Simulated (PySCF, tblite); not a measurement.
Isomers of C4H6O2S2Si, one GFN2-xTB conformer each. Single-point energies are computed at PBE0/pcSseg-1 (PySCF, gas phase, no added dispersion term), electronic only.

```tsv
SMILES	GFN2-xTB relative energy (kJ/mol)
O=C(O)CC(=C=S)S[SiH3]	25.8
CSC(=C=S)[SiH2]C(=O)O	159.6
CS[SiH2]SC(=C=O)C=O	0.0
```

Conformers: `[O:1]=[C:2]([OH:3])[CH2:4][C:5](=[C:6]=[S:7])[S:8][SiH3:9]` with O1–C2–O3–H -1°, O1–C2–C4–C5 -19°, C2–C4–C5–C6 -96°, C4–C5–S8–Si9 -88°; `[CH3:1][S:2][C:3](=[C:4]=[S:5])[SiH2:6][C:7](=[O:8])[OH:9]` with C1–S2–C3–C4 6°, S2–C3–Si6–C7 178°, C3–Si6–C7–O8 130°, Si6–C7–O9–H 180°; `[CH3:1][S:2][SiH2:3][S:4][C:5](=[C:6]=[O:7])[CH:8]=[O:9]` with C1–S2–Si3–S4 -179°, S2–Si3–S4–C5 180°, Si3–S4–C5–C6 180°, S4–C5–C8–O9 0°.

**Question.** What does PBE0/pcSseg-1 give for the same structures?

**Answer.** 
```csv
SMILES,PBE0/pcSseg-1 E (Eh),PBE0/pcSseg-1 (kJ/mol),GFN2-xTB (kJ/mol),point group
CS[SiH2]SC(=C=O)C=O,-1391.53759,0.0,0.0,near Cs
O=C(O)CC(=C=S)S[SiH3],-1391.52467,33.9,25.8,C1
CSC(=C=S)[SiH2]C(=O)O,-1391.50570,83.7,159.6,C1
```

Both levels put the same isomer lowest; measured from each level's own lowest isomer, the values differ by up to 75.9 kJ/mol (CSC(=C=S)[SiH2]C(=O)O: 159.6 against 83.7). As drawn, the highest has an O–H bond, a C(=O)–O unit and an Si–C bond, which the lowest lacks.

**Question.** Which frontier levels, dipoles and rotational constants go with these structures?

**Answer.** 
| SMILES | HOMO (eV, PBE0/pcSseg-1) | LUMO (eV) | dipole (D) | A, B, C (MHz) |
| --- | --- | --- | --- | --- |
| CS[SiH2]SC(=C=O)C=O | -6.21 | -2.84 | 4.52 | 2623, 503.9, 426.3 |
| O=C(O)CC(=C=S)S[SiH3] | -6.45 | -2.50 | 3.13 | 1065, 774.4, 547.2 |
| CSC(=C=S)[SiH2]C(=O)O | -5.99 | -2.58 | 2.20 | 1348, 680.3, 477.9 |

**Question.** What happens when harmonic zero-point energies from GFN2-xTB frequencies are added?

**Answer.** 
```
               SMILES  ZPE (kJ/mol)  electronic (kJ/mol)  with ZPE (kJ/mol)
  CS[SiH2]SC(=C=O)C=O         236.4                  0.0                0.0
O=C(O)CC(=C=S)S[SiH3]         232.4                 33.9               29.9
CSC(=C=S)[SiH2]C(=O)O         231.6                 83.7               78.9
```

The zero-point energies span 4.8 kJ/mol. The order is unchanged.

**Question.** As an exercise, what shares would exp(−E/RT) give at 1000 K from these electronic energies alone (no entropy, no degeneracies)?

**Answer.** RT = 8.314 kJ/mol: CS[SiH2]SC(=C=O)C=O 98.3 %, O=C(O)CC(=C=S)S[SiH3] 1.7 %, CSC(=C=S)[SiH2]C(=O)O under 0.1 %.

Wall-clock times with 15 atoms in the input: PBE0/pcSseg-1 NMR shielding in PySCF (3 runs), 41 to 47 s each. They ran on one thread of Arm Neoverse V1 or Arm Neoverse V2. Each time covers all that its run computed. The hosts were shared, so the times are rough.
